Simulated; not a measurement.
Energy profile

The step: CH₆BNS ([CH3][B]([NH2])[SH]) → CH₃BS ([CH3][B][S]) + NH₃ (still joined by a long B–N bond); bonds formed: N2–H4; bonds broken: S3–H4; bonds weakened to dative contacts: B1–N2 (atoms numbered as in the saddle structure below).

| atom | x (Å) | y (Å) | z (Å) |
| --- | --- | --- | --- |
| B1 | -0.3800 | 0.2025 | -0.1847 |
| N2 | 0.8622 | -0.0821 | -1.0705 |
| S3 | -1.4953 | 0.9443 | -1.3176 |
| H4 | -0.0429 | 0.4961 | -1.8967 |
| C5 | -0.4417 | -0.1554 | 1.3313 |
| H6 | 1.7074 | 0.4237 | -0.8228 |
| H7 | 1.1010 | -1.0611 | -1.1967 |
| H8 | -0.2872 | -1.2304 | 1.4823 |
| H9 | -1.3889 | 0.1199 | 1.7943 |
| H10 | 0.3656 | 0.3424 | 1.8812 |

Electronic energies by CCSD(T) at an estimated basis limit (MP2 extrapolated from triple and quadruple zeta, plus CCSD(T) − MP2 in triple zeta), on PBE0-D4/def2-TZVP structures; CH6BNS, singlet; no counterpoise correction. Program: an electronic-structure code. Basis: def2-TZVPP and def2-QZVPP. Cores are frozen in the correlated methods. Extrapolation: Hartree–Fock as exp(−7.88 √X), correlation as X^−2.97.

**Question.** Give the profile in eV, counted from the start structure. (An estimate is asked for; the value comes from the calculation.)

**Answer.** The calculation gives:
| point | eV |
| --- | --- |
| start structure | 0.000 |
| saddle | 1.907 |
| end structure | 1.091 |
| separated: CH3BS (linked as [CH3][B][S]; B1, S3, C5, H8, H9, H10; singlet) + NH3 (N2, H4, H6, H7; singlet) | 1.481 |

No T1 diagnostic of these runs exceeds 0.016.

For scale, one of the runs: CCSD(T)/def2-TZVPP, 219 basis functions, launched by `dft run in.yaml --threads 4 --pin off --events-out ev --progress --plain --max-ram 9574MiB`. The run took 66 s on 4 CPU threads of an Intel Xeon (shared host), with 3.4 GiB of host memory at its peak.
